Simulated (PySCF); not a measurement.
**SMILES [H][In]([H])[F], FH2In: shieldings with and without spin–orbit coupling**

Geometry (Å), atoms numbered from 1 in this order:
```xyz
4

In    0.0869    0.1480   -0.0107
H     1.8006    0.1463    0.0125
H    -1.1786    1.3035   -0.0393
F    -0.6256   -1.6883    0.0070
```

Calculated values (PySCF 2.14.0): GIAO shieldings, PBE0/pcJ-1 (dyall-v2z on In), no solvent, Gaussian nuclear model, PBE0-D3(BJ)/def2-SVP geometry.

Equivalent atoms are averaged.

Isotropic shieldings, without relativity:
```
atoms  σ (ppm)
  In1     2888
   F4    308.9
H2/H3    25.83
```

(1) How do these values change with scalar relativity and with spin–orbit coupling?

(2) How much does spin–orbit coupling lower the total energy, and what happens to the HOMO–LUMO gap?

## Answers

(1) 
| atoms | place against the nearest atom past Zn | scalar change | spin change | σ, full (ppm) |
| --- | --- | --- | --- | --- |
| In1 | itself | -21 | +819 | 3686 |
| F4 | bonded | -18.3 | +12.1 | 302.6 |
| H2/H3 | bonded | -0.63 | -4.56 | 20.64 |

Scalar change: spin-free X2C less non-relativistic. Spin change: spin–orbit X2C less spin-free X2C; at a heavy nucleus it also holds the spin-dependent field terms, which shield all compounds of the element alike (a few ppm at F already). At H2/H3 (bonded): deshielded by 4.56 ppm, so its chemical shift rises against a spin-free estimate.

(2) With screened-nuclear spin–orbit coupling the energy falls by 19.9 eV, nearly all of it in the cores of the heavy atoms; the gap goes from 6.90 to 6.89 eV.

Time and hardware: 3 timed runs behind this (PBE0/pcJ-1 In:dyall-v2z NMR shielding; inputs of 4 atoms) needed 8 to 31 s of wall time each, on one thread of Arm Neoverse V2. The hosts were shared with other jobs, which can slow a run.
